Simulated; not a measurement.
**Which is lower?**

Two isomers of C2H3BMg, closed shell, relaxed at PBE0-D4/def2-TZVP (vibrations not checked).

A:

```
7
angstrom
C -2.1129 -0.4071 0.0385
C -0.9508 -0.3421 0.3897
B 0.4966 -0.2247 0.7415
Mg 1.9174 0.6923 -0.7913
H -3.1364 -0.4731 -0.2502
H 0.8177 -0.6280 1.8253
H 2.9683 1.3828 -1.9535
```

B:

```tsv
atom	x (Å)	y (Å)	z (Å)
B1	0.2649	0.7552	1.8662
C2	0.0697	0.1994	0.4915
C3	-0.0905	-0.2570	-0.6367
Mg4	-0.3552	-1.0126	-2.5025
H5	-0.6331	1.3167	2.4210
H6	1.3197	0.6406	2.4171
H7	-0.5756	-1.6422	-4.0566
```

Basis: def2-TZVPP; cores frozen in the correlated methods. The outer core shell of Li, Na, Mg and K is correlated. The def2 sets are not built for correlating such inner shells, so the correlated values are less sure here. B3LYP uses VWN-RPA correlation.

Which structure is lower at CCSD(T), and by how much? (An estimate is asked for; the value comes from the calculation.)

The calculation gives: B, by 1.081 eV (electronic energy, against the other). By their contacts, A is C₂H₃BMg ([CH][C][BH][MgH]) and B is C₂H₃BMg ([BH2][C][C][MgH]).

All methods give the same order:

```csv
method,E(B) − E(A) (eV)
PBE-D4,-0.903
r2SCAN-D4,-1.047
PBE0-D4,-0.956
B3LYP-D4,-1.034
wB97M-V,-1.065
HF,-1.188
MP2,-1.158
CCSD,-1.089
CCSD(T),-1.081
```

T1 diagnostic: at most 0.013.

Labels in which every atom is bracketed show which atoms are joined, not bond orders.

Time and hardware: 12 timed runs behind this (inputs of 7 atoms) needed 1.2 to 58 s of wall time each (median 4.8 s), on 2 threads of AMD EPYC 7B13 or Intel Xeon at 2.5 GHz. Among them: PBE-D4/def2-TZVPP (2 runs), 1.2 to 3.6 s each; CCSD(T)/def2-TZVPP (2 runs), 30 to 58 s each. This isn't a like-for-like benchmark. The hosts were shared, so the times are rough. The program was a development build.
